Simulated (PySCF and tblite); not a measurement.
Values are calculated unless marked as measured or tabulated.
System: C8H5NO, numbered as in [N:1]#[C:2][c:3]1[cH:4][cH:5][c:6]([CH:7]=[O:8])[cH:9][cH:10]1.

Level: PBE0/pcSseg-1 + D3(BJ) on GFN2-xTB stationary points, with GFN2-xTB thermal terms. Rate constants are transition-state-theory values, counting equivalent paths, without tunnelling. Run with tblite and PySCF.

(1) How high is the barrier to the rotation about the C6–C7 bond (torsion C5–C6–C7–O8 from 0° to 180°, rising), through which structure does it pass, and what rate follows at 298 K?

Results:

(1) The electronic barrier is 9.2 kcal/mol and ΔG‡(298 K) 9.2 kcal/mol, over a Cs saddle with an imaginary mode of 130i cm⁻¹ (GFN2-xTB). With 2 equivalent paths, k is 2.4×10⁶ s⁻¹, a mean lifetime of the start of 410 ns against this motion.

The calculation behind this (15 atoms in its input) took 2 min of wall time on one thread of Arm Neoverse N1, with a peak memory of 1 GiB. The host was shared with other jobs, which can slow a run.
